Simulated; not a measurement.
Molecular dynamics of Si$_{16}$P

input.yaml

```yaml
crystal:
  lattice:
    - [0.0, 5.43, 5.43]
    - [5.43, 0.0, 5.43]
    - [5.43, 5.43, 0.0]
  atoms:
    - { symbol: Si, position: [0.00098159, -0.00285903, 0.00108496] }
    - { symbol: Si, position: [0.12045557, 0.12926452, 0.12089756] }
    - { symbol: Si, position: [-0.00440023, 0.00123063, 0.50187352] }
    - { symbol: Si, position: [0.12146887, 0.12825546, 0.62908737] }
    - { symbol: Si, position: [0.00094582, 0.50071654, 0.00102675] }
    - { symbol: Si, position: [0.12515628, 0.62464575, 0.12541964] }
    - { symbol: Si, position: [0.00060605, 0.50057576, 0.49822453] }
    - { symbol: Si, position: [0.12159641, 0.62125549, 0.62893152] }
    - { symbol: Si, position: [0.50216354, 0.00170665, -0.00567353] }
    - { symbol: Si, position: [0.62930528, 0.12881087, 0.12129666] }
    - { symbol: Si, position: [0.50099383, 0.00082252, 0.50120277] }
    - { symbol: Si, position: [0.62443046, 0.12644964, 0.62319466] }
    - { symbol: Si, position: [0.49781836, 0.50066802, 0.00080492] }
    - { symbol: Si, position: [0.62916378, 0.62064319, 0.12140553] }
    - { symbol: Si, position: [0.50083107, 0.49743838, 0.50100399] }
    - { symbol: Si, position: [0.62801701, 0.62177973, 0.62836065] }
    - { symbol: P, position: [0.37351042, 0.87940319, 0.36910831] }
magnetization:
  spin_polarized: true
basis:
  ecutwfc: 420.0
kpoints:
  mp_grid: { grid: [2, 2, 2] }
hamiltonian:
  xc: pbe
  pseudopotentials: { kind: paw, paw: { folder: soft_1 } }
scf:
  occupations: { method: fermi_dirac, width: 0.05 }
  lower_state_search: "off"
md:
  timestep: 2
  n_steps: 180
  ensemble: nvt_langevin
  temperature: 900.0
  initial_velocities: maxwell_boltzmann
  seed: 232968
  friction: 0.02
```

Command:

```bash
$ dft run input.yaml --threads 1 --pin off --max-ram 3072MiB --backend cpu --events-out ev --progress --plain --runs-dir out
```

It starts from a partly relaxed structure (largest force component 0.08 eV/Å).

Output, in part (step lines):

```
md step     0: t =     0.00 fs  T =   847.1 K  F+E_penalty+E_count = -10924.40430025 eV  E_kin = 1.861344 eV  (11 SCF iters)
md step     1: t =     2.00 fs  T =   775.1 K  F+E_penalty+E_count = -10924.37294994 eV  E_kin = 1.703211 eV  (6 SCF iters)
md step     2: t =     4.00 fs  T =   818.1 K  F+E_penalty+E_count = -10924.28338585 eV  E_kin = 1.797695 eV  (6 SCF iters)
md step     3: t =     6.00 fs  T =   742.0 K  F+E_penalty+E_count = -10924.13590927 eV  E_kin = 1.630562 eV  (6 SCF iters)
md step     4: t =     8.00 fs  T =   667.0 K  F+E_penalty+E_count = -10923.93850118 eV  E_kin = 1.465591 eV  (6 SCF iters)
md step     5: t =    10.00 fs  T =   615.4 K  F+E_penalty+E_count = -10923.71226123 eV  E_kin = 1.352270 eV  (6 SCF iters)
md step     6: t =    12.00 fs  T =   580.1 K  F+E_penalty+E_count = -10923.48567624 eV  E_kin = 1.274730 eV  (6 SCF iters)
md step     7: t =    14.00 fs  T =   513.7 K  F+E_penalty+E_count = -10923.27133399 eV  E_kin = 1.128794 eV  (6 SCF iters)
[... lines left out ...]
md step   179: t =   358.00 fs  T =   939.6 K  F+E_penalty+E_count = -10922.44654389 eV  E_kin = 2.064693 eV  (6 SCF iters)
md step   180: t =   360.00 fs  T =   979.6 K  F+E_penalty+E_count = -10922.33650147 eV  E_kin = 2.152687 eV  (6 SCF iters)
```

The steps, from the saved trajectory:

| time (fs) | T (K) | potential energy less start (eV) |
| --- | --- | --- |
| 0 | 847 | 0.000 |
| 12 | 580 | 0.919 |
| 24 | 473 | 1.571 |
| 36 | 673 | 1.290 |
| 48 | 610 | 1.205 |
| 60 | 723 | 1.118 |
| 72 | 570 | 1.628 |
| 84 | 642 | 1.836 |
| 96 | 798 | 1.727 |
| 108 | 893 | 1.808 |
| 120 | 1004 | 2.154 |
| 132 | 1044 | 2.119 |
| 144 | 1032 | 2.076 |
| 156 | 1086 | 1.612 |
| 168 | 1056 | 1.922 |
| 180 | 1008 | 2.215 |
| 192 | 993 | 2.042 |
| 204 | 583 | 2.596 |
| 216 | 829 | 2.459 |
| 228 | 941 | 1.729 |
| 240 | 1115 | 1.501 |
| 252 | 899 | 1.711 |
| 264 | 787 | 2.074 |
| 276 | 900 | 1.923 |
| 288 | 1063 | 1.711 |
| 300 | 718 | 1.837 |
| 312 | 851 | 1.734 |
| 324 | 1439 | 1.434 |
| 336 | 947 | 1.789 |
| 348 | 830 | 1.726 |
| 360 | 980 | 2.068 |

All steps were run. A run of 0.36 ps of so small a system gives no equilibrium averages. Limits of this set-up: coarse k mesh, a small cell, in which the defect meets its images.

Mean squared displacements from the first frame to the last, about the centre of mass: Si 0.35 Å², P 1.78 Å².

Last frame:

```xyz
17
Lattice="0.0000 5.4300 5.4300 5.4300 0.0000 5.4300 5.4300 5.4300 0.0000" Properties=species:S:1:pos:R:3
Si -0.124 -0.490 0.647
Si 1.669 0.875 1.526
Si 2.776 2.202 0.011
Si 4.002 3.280 1.655
Si 2.680 -0.594 2.983
Si 4.063 0.725 4.441
Si 5.387 1.993 2.906
Si 6.104 4.079 4.061
Si 0.494 2.648 2.821
Si 1.474 3.719 4.481
Si 3.270 4.743 3.313
Si 5.015 6.210 3.942
Si 2.717 2.139 5.631
Si 4.057 3.594 6.983
Si 4.766 5.771 6.247
Si 7.618 6.391 7.561
P 6.725 4.594 6.106
```

Run time: 21 min on 1 thread of Arm Neoverse V1, on a shared host, peak memory 0.63 GiB.
